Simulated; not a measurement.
Correlation energies from several functionals, in hartree. Species: Tl+ [Hg]; Cs+ [Xe]; Fr [Rn] 7s1; Te+ [Kr] 4d10 5s2 5p3. Calculated with a radial shooting solver on a logarithmic mesh with Libxc functionals: non-relativistic Kohn-Sham, LDA (Slater exchange, Perdew-Wang correlation), spin-polarised, spherical densities, point nucleus. Every spin shell is full or empty, so the densities are truly spherical. Functionals are evaluated on that one density, not self-consistently.

PW92: Tl+ -8.3941; Cs+ -5.2402; Fr -9.0785; Te+ -4.8961
VWN5: Tl+ -8.4282; Cs+ -5.2625; Fr -9.1144; Te+ -4.9179
PZ: Tl+ -8.4013; Cs+ -5.2409; Fr -9.0891; Te+ -4.8929
Wigner: Tl+ -4.3377; Cs+ -2.8925; Fr -4.6672; Te+ -2.6618
Chachiyo: Tl+ -8.3028; Cs+ -5.1730; Fr -8.9818; Te+ -4.8312
AM05: Tl+ -7.9118; Cs+ -4.8886; Fr -8.5644; Te+ -4.5659
OP (B88): Tl+ -4.2874; Cs+ -2.6954; Fr -4.6139; Te+ -2.5030
TPSS: Tl+ -4.9411; Cs+ -2.9493; Fr -5.3633; Te+ -2.7339

Run times: 4 timed runs behind this needed 0.23 to 0.33 s of wall time each, on one thread (processor not recorded).
